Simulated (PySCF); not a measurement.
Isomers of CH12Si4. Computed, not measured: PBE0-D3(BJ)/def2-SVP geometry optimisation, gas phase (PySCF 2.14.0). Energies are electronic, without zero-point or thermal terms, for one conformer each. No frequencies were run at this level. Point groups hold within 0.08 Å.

**Question.** Order them by energy at this level, lowest first, and give relative energies in kcal/mol.
A. `[CH3:1][Si@H:2]([SiH3:3])[SiH2:4][SiH3:5]` with C1–Si2–Si4–Si5 -59°
B. `[SiH3:1][CH2:2][SiH2:3][SiH2:4][SiH3:5]` with Si1–C2–Si3–Si4 -52°, C2–Si3–Si4–Si5 85°
C. `[CH3:1][SiH2:2][SiH2:3][SiH2:4][SiH3:5]` with C1–Si2–Si3–Si4 73°, Si2–Si3–Si4–Si5 -58°
D. `C[Si]([SiH3])([SiH3])[SiH3]`
E. `[CH3:1][SiH2:2][SiH:3]([SiH3:4])[SiH3:5]` with C1–Si2–Si3–Si4 -59°

**Answer.** E (0.0), D (0.8), C (1.5), A (2.1), B (5.2).

Neighbours under 2.5 kcal/mol apart (C[SiH2][SiH]([SiH3])[SiH3] and C[Si]([SiH3])([SiH3])[SiH3]; C[Si]([SiH3])([SiH3])[SiH3] and C[SiH2][SiH2][SiH2][SiH3]; C[SiH2][SiH2][SiH2][SiH3] and C[Si@H]([SiH3])[SiH2][SiH3]) can change places with a better method, another conformer or zero-point energy.

```csv
SMILES,E (Eh),E rel (kcal/mol),dipole (D),point group,"A, B, C (MHz)"
C[SiH2][SiH]([SiH3])[SiH3],-1202.37000,0.0,1.00,C1,"1870, 1155, 778.8"
C[Si]([SiH3])([SiH3])[SiH3],-1202.36866,0.8,1.04,C3v,"1419, 1410, 1052"
C[SiH2][SiH2][SiH2][SiH3],-1202.36758,1.5,0.75,C1,"2140, 1064, 783.1"
C[Si@H]([SiH3])[SiH2][SiH3],-1202.36673,2.1,0.85,C1,"3288, 802.6, 691.1"
[SiH3]C[SiH2][SiH2][SiH3],-1202.36177,5.2,1.07,C1,"2116, 1085, 806.8"
```

**Question.** How do the relative energies change in single points at PBE0/pcSseg-1 (no added dispersion term) on the same geometries?

**Answer.** 
```tsv
SMILES	PBE0-D3(BJ)/def2-SVP (kcal/mol)	PBE0/pcSseg-1 (kcal/mol)	shift
C[SiH2][SiH]([SiH3])[SiH3]	0.0	0.0	0.0
C[Si]([SiH3])([SiH3])[SiH3]	0.8	1.2	+0.4
C[SiH2][SiH2][SiH2][SiH3]	1.5	1.6	+0.1
C[Si@H]([SiH3])[SiH2][SiH3]	2.1	1.7	-0.4
[SiH3]C[SiH2][SiH2][SiH3]	5.2	5.9	+0.7
```

Each column counts from its own lowest isomer. The order is unchanged; the largest shift is 0.7 kcal/mol.

Wall times with 17 atoms in the input: PBE0/pcSseg-1 NMR shielding (5 runs), 60 to 95 s each; PBE0-D3(BJ)/def2-SVP geometry optimisation (5 runs), 2.8 to 8.7 min each. They ran on one thread of Intel Xeon at 2.5 GHz. Each time covers all that its run computed. The hosts were shared with other jobs.
